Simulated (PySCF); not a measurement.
Level dependence for SMILES F[Te@OH21](F)(F)(F)(F)F, F$_{6}$Te

Geometry (Å), atoms numbered from 1 in this order:
```xyz
7

F    -0.606   -1.499   -0.961
Te    0.005   -0.004   -0.007
F     1.724   -0.753    0.066
F     0.615    1.490    0.947
F    -1.711    0.749   -0.080
F    -0.434   -0.855    1.606
F     0.443    0.843   -1.622
```

Two-component X2C with spin–orbit coupling, PySCF, PBE0-D3(BJ)/def2-SVP geometry. At PBE0/pcSseg-1 (x2c-TZVPall-2c with free s on Te), spin–orbit X2C: σ(Te, atom 2), ppm = 3251; σ(F1), ppm = 135.8.

Problem. How do these values move with PBE/pcJ-1 (dyall-v2z on Te), spin–orbit X2C; PBE0/pcJ-2 (dyall-v3z on Te), spin–orbit X2C; B3LYP/pcJ-1 (dyall-v2z on Te), spin–orbit X2C; BHandHLYP/pcJ-1 (dyall-v2z on Te), spin–orbit X2C; KT2/pcJ-1 (dyall-v2z on Te), spin–orbit X2C; PBE0/pcJ-1 (dyall-v2z on Te), spin–orbit X2C?

Solution. 
```
                                            level  σ(Te, atom 2), ppm  σ(F1), ppm  basis functions
      PBE/pcJ-1 (dyall-v2z on Te), spin–orbit X2C                3057        92.0              283
     PBE0/pcJ-2 (dyall-v3z on Te), spin–orbit X2C                3317       157.2              479
    B3LYP/pcJ-1 (dyall-v2z on Te), spin–orbit X2C                3201       131.4              283
BHandHLYP/pcJ-1 (dyall-v2z on Te), spin–orbit X2C                3486       188.0              283
      KT2/pcJ-1 (dyall-v2z on Te), spin–orbit X2C                3185       104.8              283
     PBE0/pcJ-1 (dyall-v2z on Te), spin–orbit X2C                3284       146.8              283
```

σ(Te, atom 2), ppm: from 3057 (PBE/pcJ-1 (dyall-v2z on Te), spin–orbit X2C) to 3486 (BHandHLYP/pcJ-1 (dyall-v2z on Te), spin–orbit X2C). σ(F1), ppm: from 92.0 (PBE/pcJ-1 (dyall-v2z on Te), spin–orbit X2C) to 188.0 (BHandHLYP/pcJ-1 (dyall-v2z on Te), spin–orbit X2C).

Time and hardware: 7 timed runs behind this (inputs of 7 atoms) took 69 s to 9.6 min of wall time each (median 4.1 min), on 1 to 2 threads of various AMD EPYC and Arm Neoverse processors. Of these: KT2/pcJ-1 Te:dyall-v2z NMR shielding, 69 s on one thread; B3LYP/pcJ-1 Te:dyall-v2z NMR shielding, 4.1 min on one thread; PBE0/pcJ-1 Te:dyall-v2z NMR shielding, 4.5 min on one thread; PBE0/pcJ-2 Te:dyall-v3z NMR shielding, 9.6 min on 2 threads. The times give a sense of scale, and aren't a controlled comparison. The hosts were shared with other jobs.
